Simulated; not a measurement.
Program: an electronic-structure code.

input.yaml

```yaml
crystal:
  periodic: [false, false, false]
  atoms:
    - { symbol: Ge, position_ang: [-0.061362, 0.113107, 0.076313] }
    - { symbol: H, position_ang: [-0.32688, 0.446983, 1.530259] }
    - { symbol: H, position_ang: [1.379441, 0.125447, -0.39054] }
    - { symbol: H, position_ang: [-0.920614, 1.006828, -0.83656] }
    - { symbol: O, position_ang: [-0.831027, -1.523789, -0.317116] }
    - { symbol: H, position_ang: [-1.46752, -1.549523, -1.018118] }
    - { symbol: O, position_ang: [0.996366, -2.040178, 1.335501] }
    - { symbol: Al, position_ang: [-0.167627, -3.104244, 0.574953] }
    - { symbol: H, position_ang: [0.34552, -4.047289, -0.601063] }
    - { symbol: H, position_ang: [-1.337059, -3.655377, 1.507882] }
    - { symbol: H, position_ang: [1.430166, -2.139565, 2.16429] }
basis:
  gaussian: { orbitals: def2-SVP }
hamiltonian:
  xc: hf
neb:
  order_check: false
  images: 2
  f_tol: 0.05
  max_iterations: 8
  climbing: true
  final_atoms:
    - { symbol: H, position_ang: [1.467451, -0.58936892, 3.151281] }
    - { symbol: H, position_ang: [-1.82654129, -3.51578745, 1.00907752] }
    - { symbol: H, position_ang: [0.57379834, -4.10788885, -0.18271848] }
    - { symbol: Al, position_ang: [-0.46986199, -3.03796091, 0.34392318] }
    - { symbol: O, position_ang: [0.19706993, -1.47610808, 0.91243689] }
    - { symbol: H, position_ang: [-1.37014852, -1.93888061, -2.04158769] }
    - { symbol: O, position_ang: [-0.94291665, -1.84868457, -1.20270861] }
    - { symbol: H, position_ang: [-1.23595156, 0.66433654, -0.10699565] }
    - { symbol: H, position_ang: [0.99528469, 0.11197765, -1.21305306] }
    - { symbol: H, position_ang: [1.81498896, -0.24129759, 3.71615162] }
    - { symbol: Ge, position_ang: [-0.16376891, -0.38793721, -0.36000571] }
  initial_path: idpp
```

Run as:

```bash
$ dft run input.yaml --threads 2 --pin off --max-ram 3072MiB --backend cpu --events-out ev --progress --plain --runs-dir out
```

Q: What does the program answer?

A: The program refused the input.

```
Error: 4 input errors — fix all and re-run
  1. invalid value for `neb.final_atoms`: atom 0 is H but atom 0 of crystal.atoms is Ge — the final endpoint must list the same atoms in the same order
  2. invalid value for `neb.final_atoms`: atom 3 is Al but atom 3 of crystal.atoms is H — the final endpoint must list the same atoms in the same order
  3. invalid value for `neb.final_atoms`: atom 7 is H but atom 7 of crystal.atoms is Al — the final endpoint must list the same atoms in the same order
  4. invalid value for `neb.final_atoms`: atom 10 is Ge but atom 10 of crystal.atoms is H — the final endpoint must list the same atoms in the same order
```

Run time: the run behind this (11 atoms in its input) lasted 0.02 s of wall time on 2 threads of Arm Neoverse V2. The host was shared, and the program was a development build.
